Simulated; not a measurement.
Two members of one family ((ring)TiCl3), computed with an electronic-structure code in the gas phase. The two geometries come from different levels. Binding counts from free atoms in the multiplicity of their measured ground term, without zero-point energy. Sets without diffuse functions give affinities that are too small. Names give formal oxidation states. A dash marks a value that wasn't run or was left out as unsound. The structures are stationary points that may keep the symmetry of their start. Remarks come from the PBE and PBE0 runs and from stability tests at other levels; not every state was tested. A HOMO above zero means that the electron is unbound at that level and held by the basis, or that self-interaction error raises the level; the energy of removing that electron tells which. HOMO above LUMO (over both spins in singlets and doublets, within one spin in higher multiplets; at PBE or PBE0), or a gap under 0.15 eV within one spin, warns that the state may not be the lowest or that an electron is smeared out.

First: Ti(C5H4CF3)Cl3 (singlet, charge 0, PBE-D4/def2-SVP geometry).

```xyz
17

Ti   -1.158   -0.054   -0.993
C     0.462    0.260    0.706
C     0.257    1.228    1.838
F    -0.985    1.126    2.359
F     1.136    0.973    2.840
F     0.450    2.501    1.441
C     0.102   -1.120    0.723
C     0.501   -1.680   -0.519
C     1.130   -0.654   -1.292
C     1.114    0.545   -0.533
H    -0.432   -1.633    1.531
H     0.312   -2.709   -0.852
H     1.508   -0.762   -2.315
H     1.476    1.529   -0.849
Cl   -1.525    2.116   -1.172
Cl   -2.901   -0.819    0.125
Cl   -1.448   -0.848   -3.038
```

| level | HOMO (eV) | LUMO (eV) | gap (eV) | vertical EA (eV) | vertical triplet (eV) | binding per atom (eV) |
| --- | --- | --- | --- | --- | --- | --- |
| PBE-D4/def2-SVP | -6.88 | -3.96 | 2.92 | – | – | 5.02 |
| PBE-D4/def2-TZVP | -7.01 | -4.06 | 2.94 | 1.56 | – | – |
| r2SCAN-D4/def2-TZVP | -7.28 | -4.07 | 3.21 | – | 3.06 | – |
| PBE0-D4/def2-SVP | -8.13 | -3.26 | 4.87 | – | – | 4.81 |
| PBE0-D4/def2-TZVP | -8.16 | -3.23 | 4.93 | 2.09 | 2.95 | 4.73 |

Metal–donor distances: 5 × C 2.37 to 2.39 Å, 3 × Cl 2.21 Å. Remarks: HOMO above zero (-1 doublet), gap within one spin near zero at PBE or PBE0 (triplet), HOMO above LUMO (triplet).

Second: Ti(C5H4CH2OH)Cl3 (singlet, charge 0, r2SCAN-D4/def2-SVP geometry).

```xyz
18

Ti   -0.4798    1.2455   -1.0098
C     0.2594   -0.6153    0.1937
C     0.9459   -1.7552   -0.5079
O     1.7640   -2.4946    0.3742
C     0.9101    0.5225    0.7538
C    -0.0769    1.3717    1.3098
C    -1.3453    0.7501    1.1308
C    -1.1370   -0.4777    0.4593
H     0.1864   -2.3789   -1.0180
H     1.6156   -1.3592   -1.2891
H     1.1931   -2.8532    1.0677
H     1.9799    0.7241    0.7006
H     0.0935    2.3557    1.7498
H    -2.3088    1.1772    1.4103
H    -1.9138   -1.1654    0.1225
Cl   -1.3589   -0.0360   -2.5950
Cl    1.4263    1.9314   -1.9080
Cl   -1.7535    3.0573   -0.9446
```

**Question.** What does the change do? Estimate second minus first.

**Answer.** 
```tsv
level	Δ HOMO (eV)	Δ LUMO (eV)	Δ gap (eV)	Δ vertical EA (eV)	Δ vertical triplet (eV)	Δ binding per atom (eV)
PBE-D4/def2-SVP	0.53	0.26	-0.27	–	–	-0.21
PBE-D4/def2-TZVP	0.42	0.25	-0.17	-0.23	–	–
r2SCAN-D4/def2-TZVP	0.41	0.26	-0.15	–	-0.11	–
PBE0-D4/def2-SVP	0.39	0.29	-0.10	–	–	-0.16
PBE0-D4/def2-TZVP	0.37	0.28	-0.10	-0.24	-0.10	-0.13
```

Metal–donor distances: 5 × C 2.34 to 2.36 Å, 3 × Cl 2.22 Å. Remarks: HOMO above zero (-1 doublet), gap within one spin near zero at PBE or PBE0 (triplet).

Wall time of the runs: PBE-D4/def2-SVP single point (2 runs, 17 to 18 atoms), 4.4 to 8.1 s each on 2 to 4 threads; PBE0-D4/def2-SVP single point (2 runs, 17 to 18 atoms), 7 to 14 s each on 2 to 4 threads; r2SCAN-D4/def2-TZVP single point (4 runs, 17 to 18 atoms), 3.3 s to 2.1 min each on 2 to 4 threads, plus one NVIDIA H100 GPU for 2 of the runs; PBE0-D4/def2-TZVP single point (8 runs, 17 to 18 atoms), 3.1 s to 2.1 min each on 2 to 4 threads, plus one NVIDIA H100 GPU for 4 of the runs; PBE-D4/def2-TZVP single point (6 runs, 17 to 18 atoms), 2.5 to 58 s each on 2 to 4 threads, plus one NVIDIA H100 GPU for 2 of the runs; PBE-D4/def2-SVP relaxation (17 atoms), 30 s on one NVIDIA H100 GPU, with 2 threads; r2SCAN-D4/def2-SVP relaxation (18 atoms), 38 s on 4 threads. They ran on 2 to 4 threads of AMD EPYC 7R13 or Arm Neoverse V2, plus one NVIDIA H100 GPU for 9 of the runs. Launch command of the longest: `dft run in.yaml --threads 4 --pin off --events-out ev --progress --plain --max-ram 6963MiB`. This isn't a like-for-like benchmark. The hosts and some GPUs were shared, and the program was a development build.
